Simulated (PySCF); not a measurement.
C₃H₅O₂, doublet, at a GFN2-xTB geometry.

Here is a job for PySCF.
```python
from pyscf import gto, scf, dft

mol = gto.M(
    atom='''
C    -1.80024787   -0.16287169    0.12684797
C    -0.52467360   -0.78218325    0.65886679
O     0.53536223    0.24228204    0.78558465
C     1.19052419    0.62217988   -0.23744781
O     1.20864104    0.34641055   -1.40277582
H    -1.63632647    0.23901801   -0.87070106
H    -2.13282420    0.64024248    0.78013088
H    -2.57808951   -0.92051254    0.07413738
H    -0.64538024   -1.16671963    1.67153298
H    -0.15302218   -1.56431865   -0.00717255
''',
    basis='3-21g',
    spin=1,
    verbose=3,
)

mf = dft.UKS(mol)
mf.xc = 'b3lyp'
mf.kernel()
```

Question: What dipole moment does PySCF with B3LYP/3-21G give?

Answer: 3.34 D

Question: Estimate the nuclear repulsion energy that B3LYP/3-21G returns for this input.

Answer: 170.1790 Eh

Question: Predict the Mulliken (on the basis functions themselves) charges in atom order from B3LYP/3-21G.

Answer: C1 -0.59, C2 -0.19, O3 -0.49, C4 0.59, O5 -0.43, H6 0.22, H7 0.22, H8 0.21, H9 0.23, H10 0.22

Question: Give the <S^2> at the level B3LYP/3-21G.

Answer: 0.752

Question: Predict the HOMO energy from B3LYP/3-21G.

Answer: -5.26 eV

These values belong to the state on which the SCF converged, which isn't shown to be the lowest.
